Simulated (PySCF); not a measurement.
The same groups moved round the core (quinoline methyl). Gas-phase values, no solvent. Strings in code marks are SMILES.

The HOMO–LUMO gap from two functionals at the same geometries (B3LYP-D3(BJ)/def2-SVP), both in PySCF: PBE-D3(BJ)/def2-TZVP and TPSSh-D3(BJ)/def2-TZVP. 

```csv
species,PBE-D3(BJ)/def2-TZVP (eV)
`c1c2c(ccc(C)n2)ccc1`,3.47
`c12c(nccc1)cc(C)cc2`,3.44
`Cc1cccc2cccnc12`,3.31
`c1cc(C)c2c(n1)cccc2`,3.41
`c1(C)cc2ccccc2nc1`,3.46
```

What does TPSSh-D3(BJ)/def2-TZVP give for each?


- `c1c2c(ccc(C)n2)ccc1`: 4.30
- `c12c(nccc1)cc(C)cc2`: 4.24
- `Cc1cccc2cccnc12`: 4.10
- `c1cc(C)c2c(n1)cccc2`: 4.22
- `c1(C)cc2ccccc2nc1`: 4.25
Over these rows, drawn at random from the members with no instability flagged (it was tested for open shells, ions and some series alone), PBE minus TPSSh-D3(BJ): mean -0.81 eV, from -0.83 eV to -0.79 eV.
